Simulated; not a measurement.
Born–Oppenheimer molecular dynamics of C$_{3}$H$_{9}$BFOP (16 atoms, charge 0, multiplicity 1). It goes on from the last frame of an earlier run, with new velocities.

Method: RKS PBE-D4/STO-3G.

| Property | Result |
| --- | --- |
| ensemble | NVT, Langevin thermostat |
| time step | 0.5 fs |
| steps asked | 266 |
| set temperature | 300 K |
| friction | 0.02 /fs |
| seed | 336966 |

Frames 2.5 fs apart, positions in Å.

Velocities at 75 fs (Å/ps):

```
C -5.96 -2.00 -3.13
C 5.19 0.20 -3.85
C -1.26 -7.08 -6.56
O 3.59 -1.16 6.09
B -4.87 0.41 6.64
F 1.59 -0.10 3.85
P -3.53 1.38 2.30
H -8.29 -0.29 -9.29
H -20.55 -11.45 -24.88
H 5.61 3.23 13.74
H 14.35 -9.06 14.71
H -14.07 -16.82 5.62
H -1.37 -14.28 -20.21
H -4.68 -8.36 -16.15
H -10.01 -38.10 -10.94
H -32.05 -10.10 -9.43
```

```xyz
16
Properties=species:S:1:pos:R:3 time_fs=75 energy_less_start_eV=-0.005 T=281
C -0.152 -1.874 -0.904
C -0.182 -0.465 -0.249
C 1.181 0.274 -0.141
O 2.345 -0.544 0.155
B -1.207 0.559 -0.991
F -1.401 0.396 -2.296
P -1.698 2.106 -0.127
H -0.980 -2.568 -0.545
H -0.268 -1.706 -1.983
H 0.760 -2.447 -0.728
H -0.610 -0.628 0.772
H 1.537 0.763 -1.014
H 0.952 1.075 0.582
H 1.959 -1.196 0.839
H -1.731 1.653 1.157
H -3.104 2.149 -0.196
16
Properties=species:S:1:pos:R:3 time_fs=77.5 energy_less_start_eV=-0.177 T=374
C -0.172 -1.882 -0.914
C -0.176 -0.467 -0.258
C 1.178 0.256 -0.153
O 2.353 -0.545 0.171
B -1.218 0.552 -0.977
F -1.398 0.395 -2.286
P -1.706 2.110 -0.121
H -1.000 -2.538 -0.567
H -0.320 -1.756 -2.034
H 0.783 -2.426 -0.705
H -0.553 -0.660 0.790
H 1.493 0.762 -1.078
H 0.966 1.072 0.560
H 1.945 -1.218 0.823
H -1.743 1.544 1.169
H -3.168 2.124 -0.245
16
Properties=species:S:1:pos:R:3 time_fs=80 energy_less_start_eV=-0.156 T=374
C -0.191 -1.891 -0.930
C -0.182 -0.476 -0.260
C 1.182 0.240 -0.169
O 2.361 -0.548 0.188
B -1.229 0.540 -0.974
F -1.399 0.393 -2.278
P -1.714 2.118 -0.114
H -1.037 -2.479 -0.584
H -0.363 -1.829 -2.039
H 0.777 -2.404 -0.716
H -0.472 -0.688 0.795
H 1.426 0.770 -1.183
H 1.011 1.101 0.566
H 1.940 -1.248 0.849
H -1.752 1.433 1.176
H -3.179 2.100 -0.316
16
Properties=species:S:1:pos:R:3 time_fs=82.5 energy_less_start_eV=-0.112 T=330
C -0.206 -1.895 -0.954
C -0.198 -0.492 -0.259
C 1.192 0.235 -0.190
O 2.369 -0.558 0.206
B -1.237 0.529 -0.976
F -1.405 0.388 -2.270
P -1.724 2.126 -0.104
H -1.090 -2.431 -0.566
H -0.378 -1.900 -2.032
H 0.752 -2.397 -0.744
H -0.406 -0.698 0.809
H 1.341 0.740 -1.224
H 1.077 1.096 0.560
H 1.952 -1.266 0.870
H -1.781 1.362 1.147
H -3.120 2.058 -0.363
16
Properties=species:S:1:pos:R:3 time_fs=85 energy_less_start_eV=-0.055 T=254
C -0.220 -1.898 -0.976
C -0.213 -0.512 -0.257
C 1.200 0.236 -0.209
O 2.376 -0.570 0.219
B -1.241 0.522 -0.972
F -1.417 0.378 -2.266
P -1.734 2.132 -0.091
H -1.104 -2.397 -0.528
H -0.370 -1.947 -2.047
H 0.728 -2.427 -0.765
H -0.386 -0.690 0.827
H 1.300 0.682 -1.212
H 1.131 1.085 0.530
H 1.953 -1.248 0.885
H -1.811 1.355 1.087
H -3.083 2.011 -0.412
16
Properties=species:S:1:pos:R:3 time_fs=87.5 energy_less_start_eV=0.002 T=231
C -0.233 -1.905 -0.984
C -0.225 -0.525 -0.259
C 1.205 0.231 -0.224
O 2.379 -0.579 0.224
B -1.246 0.515 -0.962
F -1.430 0.365 -2.264
P -1.741 2.137 -0.076
H -1.079 -2.379 -0.484
H -0.359 -1.957 -2.105
H 0.697 -2.482 -0.784
H -0.401 -0.689 0.823
H 1.314 0.635 -1.229
H 1.165 1.093 0.485
H 1.931 -1.215 0.907
H -1.845 1.363 1.053
H -3.102 1.963 -0.472
16
Properties=species:S:1:pos:R:3 time_fs=90 energy_less_start_eV=-0.078 T=269
C -0.241 -1.908 -0.996
C -0.230 -0.533 -0.261
C 1.206 0.219 -0.232
O 2.381 -0.590 0.222
B -1.243 0.508 -0.952
F -1.443 0.353 -2.264
P -1.748 2.139 -0.061
H -1.062 -2.409 -0.442
H -0.362 -1.927 -2.134
H 0.666 -2.535 -0.794
H -0.448 -0.689 0.807
H 1.379 0.599 -1.280
H 1.163 1.112 0.426
H 1.911 -1.190 0.929
H -1.901 1.356 1.080
H -3.114 1.929 -0.502
16
Properties=species:S:1:pos:R:3 time_fs=92.5 energy_less_start_eV=-0.202 T=289
C -0.242 -1.913 -1.006
C -0.229 -0.541 -0.258
C 1.205 0.209 -0.245
O 2.380 -0.600 0.219
B -1.234 0.500 -0.946
F -1.456 0.341 -2.262
P -1.757 2.139 -0.050
H -1.062 -2.467 -0.461
H -0.399 -1.867 -2.096
H 0.628 -2.573 -0.793
H -0.523 -0.705 0.803
H 1.464 0.544 -1.309
H 1.131 1.149 0.397
H 1.916 -1.174 0.962
H -1.978 1.348 1.156
H -3.104 1.929 -0.509
16
Properties=species:S:1:pos:R:3 time_fs=95 energy_less_start_eV=-0.221 T=307
C -0.240 -1.926 -1.009
C -0.225 -0.546 -0.251
C 1.208 0.205 -0.254
O 2.374 -0.609 0.212
B -1.224 0.497 -0.941
F -1.467 0.331 -2.260
P -1.766 2.135 -0.042
H -1.062 -2.517 -0.550
H -0.452 -1.800 -2.061
H 0.607 -2.587 -0.797
H -0.579 -0.733 0.793
H 1.526 0.476 -1.295
H 1.074 1.162 0.357
H 1.937 -1.140 0.985
H -2.070 1.387 1.203
H -3.095 1.948 -0.501
16
Properties=species:S:1:pos:R:3 time_fs=97.5 energy_less_start_eV=-0.206 T=342
C -0.239 -1.941 -1.005
C -0.218 -0.550 -0.246
C 1.213 0.198 -0.262
O 2.370 -0.622 0.200
B -1.214 0.495 -0.942
F -1.478 0.322 -2.253
P -1.778 2.132 -0.033
H -1.079 -2.565 -0.683
H -0.499 -1.751 -2.060
H 0.623 -2.582 -0.831
H -0.601 -0.758 0.787
H 1.557 0.433 -1.298
H 1.023 1.151 0.312
H 1.955 -1.107 1.021
H -2.139 1.486 1.205
H -3.115 1.982 -0.497
16
Properties=species:S:1:pos:R:3 time_fs=100 energy_less_start_eV=-0.114 T=288
C -0.242 -1.951 -0.999
C -0.214 -0.553 -0.244
C 1.220 0.186 -0.271
O 2.367 -0.636 0.182
B -1.203 0.495 -0.944
F -1.488 0.315 -2.244
P -1.789 2.127 -0.023
H -1.122 -2.610 -0.787
H -0.492 -1.713 -2.074
H 0.681 -2.556 -0.877
H -0.570 -0.767 0.776
H 1.554 0.421 -1.310
H 1.014 1.142 0.274
H 1.980 -1.054 1.073
H -2.185 1.606 1.183
H -3.122 2.024 -0.486
16
Properties=species:S:1:pos:R:3 time_fs=102.5 energy_less_start_eV=-0.166 T=289
C -0.247 -1.954 -1.000
C -0.212 -0.555 -0.247
C 1.230 0.169 -0.278
O 2.361 -0.647 0.169
B -1.188 0.501 -0.945
F -1.496 0.307 -2.237
P -1.798 2.120 -0.014
H -1.130 -2.637 -0.831
H -0.429 -1.708 -2.069
H 0.743 -2.513 -0.944
H -0.498 -0.756 0.795
H 1.512 0.418 -1.335
H 1.042 1.132 0.263
H 2.025 -0.969 1.098
H -2.215 1.649 1.218
H -3.123 2.059 -0.483
```

Of the whole run (133 fs, mean temperature of the second half 284 K): A run of 0.13 ps of so small a system gives no equilibrium averages. Limits of this set-up: minimal basis.

Run time: 7.6 min on 1 thread of Intel(R) Xeon(R) 6975P-C (Granite Rapids) (shared host), peak memory 0.11 GiB.
